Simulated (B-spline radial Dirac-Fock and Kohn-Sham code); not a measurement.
**Ac⁶⁶⁺: scattering cross sections and density moments**

System: the Ac⁶⁶⁺ ion in the configuration [Ar] 3d5.

Input of the calculation (task.json; shells as n, l, electrons):

```json
{"items": [{
  "Z": 89,
  "q": 66,
  "cfg": [[1, 0, 2], [2, 0, 2], [2, 1, 6], [3, 0, 2], [3, 1, 6], [3, 2, 5]],
  "A": 227,
  "rrms": 5.6697,
  "do": ["scatter"],
  "s": [0.0, 0.08, 0.09, 0.11, 0.14, 0.17, 0.2, 0.25, 0.3, 0.36, 0.44, 0.54, 0.65, 0.79, 0.96, 1.17, 1.42, 1.73, 2.1, 2.55, 3.1, 3.77, 4.59],
  "pz": [0, 0.1, 0.2, 0.3, 0.4, 0.5, 0.6, 0.8, 1.0, 1.2, 1.4, 1.6, 1.8, 2.0, 2.5, 3.0, 4.0, 5.0, 7.0, 10.0, 15.0, 20.0, 30.0, 40.0, 60.0, 100.0],
  "hv_scatter": [2000, 8047.8, 10000, 30000, 50000, 100000, 500000, 1000000]
}]}
```

Command: `python xray_run.py task.json out`

Level of theory: relativistic Hartree-Fock (Dirac-Fock) wave functions, averaged over the configuration; a radial B-spline solver.

```
Sum of ⟨r⟩                          : 2.342 bohr
Sum of ⟨r²⟩                         : 0.3431 bohr²
Sum of ⟨1/r⟩                        : 560.81 per bohr
Langevin diamagnetic susceptibility : -0.272 × 10⁻⁶ cm³/mol
Lamb shielding (α²/3)Σ⟨1/r⟩         : 9955 ppm
```

Coherent scattering is the Thomson cross section weighted by f₀², without anomalous dispersion; incoherent scattering is Klein-Nishina weighted by S. The Lamb formula is the non-relativistic shielding expression. Electron correlation is left out. A dash stands where the photon energy is too low for the impulse approximation behind that column.

| hν (keV) | coherent (b) | incoherent (b) | incoherent per electron (b) |
| --- | --- | --- | --- |
| 2 | 350.9 | – | – |
| 8.0478 | 336.2 | – | – |
| 10 | 328.2 | – | – |
| 30 | 209.3 | – | – |
| 50 | 122.5 | 4.695 | 0.204 |
| 100 | 49.04 | 6.758 | 0.294 |
| 500 | 3.251 | 6.106 | 0.265 |
| 1000 | 0.8790 | 4.687 | 0.204 |

Incoherent scattering overtakes coherent scattering between 100 and 500 keV.
